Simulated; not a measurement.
Program: an electronic-structure code.

input.yaml

```yaml
accuracy: low
crystal:
  lattice:
    - [5.727565, 0.0, 0.0]
    - [4.295674, 7.440325, 0.0]
    - [0.0, 0.0, 22.014806]
  atoms:
    - { symbol: Al, position: [0.0, 0.0, 0.045424] }
    - { symbol: Al, position: [0.5, 0.0, 0.045424] }
    - { symbol: Al, position: [0.0, 0.3333333, 0.045424] }
    - { symbol: Al, position: [0.5, 0.3333333, 0.045424] }
    - { symbol: Al, position: [0.0, 0.6666667, 0.045424] }
    - { symbol: Al, position: [0.5, 0.6666667, 0.045424] }
    - { symbol: Al, position: [0.1666667, 0.1111111, 0.1516374] }
    - { symbol: Al, position: [0.6666667, 0.1111111, 0.1516374] }
    - { symbol: Al, position: [0.1666667, 0.4444444, 0.1516374] }
    - { symbol: Al, position: [0.6666667, 0.4444444, 0.1516374] }
    - { symbol: Al, position: [0.1666667, 0.7777778, 0.1516374] }
    - { symbol: Al, position: [0.6666667, 0.7777778, 0.1516374] }
    - { symbol: Al, position: [-0.1666667, 0.2222222, 0.2578509] }
    - { symbol: Al, position: [0.3333333, 0.2222222, 0.2578509] }
    - { symbol: Al, position: [-0.1666667, 0.5555556, 0.2578509] }
    - { symbol: Al, position: [0.3333333, 0.5555556, 0.2578509] }
    - { symbol: Al, position: [-0.1666667, 0.8888889, 0.2578509] }
    - { symbol: Al, position: [0.3333333, 0.8888889, 0.2578509] }
    - { symbol: Al, position: [0.0, 0.0, 0.3640643] }
    - { symbol: Al, position: [0.5, 0.0, 0.3640643] }
    - { symbol: Al, position: [0.0, 0.3333333, 0.3640643] }
    - { symbol: Al, position: [0.5, 0.3333333, 0.3640643] }
    - { symbol: Al, position: [0.0, 0.6666667, 0.3640643] }
    - { symbol: Al, position: [0.5, 0.6666667, 0.3640643] }
    - { symbol: P, position: [0.6480166, 0.1316069, 0.54465] }
    - { symbol: H, position: [0.7614859, -0.0579613, 0.5543253] }
    - { symbol: H, position: [0.8188929, 0.2072537, 0.5543253] }
    - { symbol: H, position: [0.363671, 0.2455283, 0.5543253] }
basis:
  ecutwfc: 420.0
kpoints:
  mp_grid: { grid: [2, 2, 1] }
hamiltonian:
  xc: pbesol
  pseudopotentials: { kind: paw, paw: { folder: soft_1 } }
scf:
  occupations: { method: fermi_dirac, width: 0.1 }
  lower_state_search: "off"
  max_iter: 77
md:
  timestep: 10.0
  n_steps: 25
  ensemble: nve
  initial_velocities: zero
  seed: 103670
  initial_site_velocities:
    - { site: 24, velocity: [0.0, 0.0, -0.029179] }
    - { site: 25, velocity: [0.0, 0.0, -0.029179] }
    - { site: 26, velocity: [0.0, 0.0, -0.029179] }
    - { site: 27, velocity: [0.0, 0.0, -0.029179] }
  constraints: [{ sites: [0, 1, 2, 3, 4, 5] }]
```

Launched with:

```bash
$ dft run input.yaml --threads 1 --pin off --max-ram 3072MiB --backend cpu --events-out ev --progress --plain --runs-dir out
```

Problem. What happens when this is run, and what is wrong with the input?

Solution. The time step is many times too long. The program accepted the input, but its numbers aren't properties of this system. The calculation hadn't finished when its time ran out.

```
md step     0: t =     0.00 fs  T =   527.5 K  F+E_penalty+E_count = -13368.53778624 eV  E_kin = 1.500030 eV  conserved = -13367.03775658 eV  (10 SCF iters)
md step     1: t =    10.00 fs  T = 16437.0 K  F+E_penalty+E_count = -13365.79722838 eV  E_kin = 46.742157 eV  conserved = -13319.05507136 eV  (8 SCF iters)
md step     2: t =    20.00 fs  T = 64563.4 K  F+E_penalty+E_count = -13359.65293215 eV  E_kin = 183.600125 eV  conserved = -13176.05280687 eV  (27 SCF iters)
md step     3: t =    30.00 fs  T = 53809.0 K  F+E_penalty+E_count = -13368.77687905 eV  E_kin = 153.017805 eV  conserved = -13215.75907448 eV  (9 SCF iters)
md step     4: t =    40.00 fs  T = 42335.9 K  F+E_penalty+E_count = -13357.25045233 eV  E_kin = 120.391380 eV  conserved = -13236.85907243 eV  (10 SCF iters)
md step     5: t =    50.00 fs  T = 106228.4 K  F+E_penalty+E_count = -13356.30018262 eV  E_kin = 302.083947 eV  conserved = -13054.21623546 eV  (20 SCF iters)
md step     6: t =    60.00 fs  T = 1475786.5 K  F+E_penalty+E_count = -13302.65466836 eV  E_kin = 4196.723510 eV  conserved = -9105.93115831 eV  (20 SCF iters)
md step     7: t =    70.00 fs  T = 4960165.4 K  F+E_penalty+E_count = -13321.81755416 eV  E_kin = 14105.321367 eV  conserved = 783.50381313 eV  (19 SCF iters)
Error: SIGTERM received: cancelled by the caller after 12 completed SCF iterations
```

A run of the PBEsol dynamics calculation behind this (28 atoms in its input) was stopped at its time limit after 4 min of wall time on one thread of Arm Neoverse V1, with a peak memory of 1.1 GiB. The host was shared with other jobs. The program was a development build.
